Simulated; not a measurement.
A geometry optimisation was started from the structure below. [Zn(NH3)4]2+, ligands placed rigidly round Zn1: tetrahedral.

```xyz
17

Zn     0.0007     0.0000    -0.0001
N      0.0007     0.0000     2.0578
H      0.9369     0.0238     2.4697
H     -0.4484    -0.8202     2.4721
H     -0.4866     0.8010     2.4677
N      1.9409     0.0000    -0.6860
H      2.5677    -0.6170    -0.1633
H      2.3876     0.9200    -0.6476
H      2.0341    -0.2953    -1.6612
N     -0.9697     1.6808    -0.6862
H     -1.0804     2.4091     0.0243
H     -1.9179     1.4991    -1.0250
H     -0.4940     2.1428    -1.4652
N     -0.9712    -1.6833    -0.6873
H     -1.6964    -2.0243    -0.0510
H     -0.3541    -2.4857    -0.8370
H     -1.4499    -1.5506    -1.5818
```
Charge +2, spin multiplicity 1.

The numbers are results of PBE0/def2-TZVP, restricted, not measurements.

After 35 energy evaluations the energy has fallen by 0.040 eV and the intended bonds are there, in a shape that is tetrahedral. The end point (Td): minimum.

Final distances Zn1–N2 2.074 Å, Zn1–N6 2.074 Å, Zn1–N10 2.074 Å, Zn1–N14 2.074 Å; angles at Zn1 109, 109, 109, 109, 109, 109°.

Bonds are judged by distance (1.2 times the sum of covalent radii, 1.32 for bridging hydrogen, 1.5 where pieces are held stiffly; atoms across a flat four-ring of two O, N, S or halogen bridges, and doubly bridged s-block atoms, are not joined).

The first relaxation and Hessian took roughly 21 core-minutes.
